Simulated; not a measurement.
Values are calculated unless marked as measured or tabulated.
Mc, configuration [Rn] 5f14 6d10 7s2 7p3 (a chosen configuration; the ground configuration is not known). Code: a radial shooting solver on a logarithmic mesh with Libxc functionals. Model: scalar-relativistic Kohn-Sham, OLYP, spin-unpolarised, spherical densities, finite nucleus; Fermi nuclear charge, rms radius 6.1 fm (estimated from 0.836 A^(1/3) + 0.57 fm).

Radial electron density D(r) = 4 pi r^2 rho(r):

r (bohr)  D(r) (e/bohr)
0.00218           145.0
0.002559          158.0
0.003027          169.9
0.003552          178.8
0.004168          184.3
0.004892          185.8
0.00574           183.0
0.006736          176.4
0.007905          167.4
0.009277          158.5
0.01097           152.7
0.01288           154.3
0.01511           165.1
0.01774           184.9
0.02081           209.8
0.02442           232.2
0.02866           243.5
0.03363           238.3
0.03979           218.4
0.04669           198.3
0.05479           192.7
0.0643            207.9
0.07546           232.8
0.08855           243.5
0.1039            225.2
0.1219            189.8
0.1442            167.7
0.1693            176.3
0.1986            191.1
0.2331            178.4
0.2736            135.6
0.321             94.21
0.3767            79.32
0.4421            82.11
0.523             79.27
0.6137            64.35
0.7202            46.98
0.8452            34.65
0.9918            26.92
1.164             20.85
1.366             15.28
1.603             10.51
1.896             6.737
2.225             4.265
2.611             2.654
3.064             1.636
3.596            0.9850
4.22             0.5600
4.952            0.2910
5.811            0.1356
6.874           0.05251
8.067           0.01751
9.467          0.004496
11.11         0.0008390

D(r) has 5 maxima, at r = 0.00478, 0.0296, 0.0871, 0.203, 0.468 bohr, and minima at 0.0115, 0.0526, 0.148, 0.383 bohr, inside which lie 1.76, 10.40, 30.20, 62.68 electrons.

The calculation behind this took 0.22 s of wall time on one thread (processor not recorded).
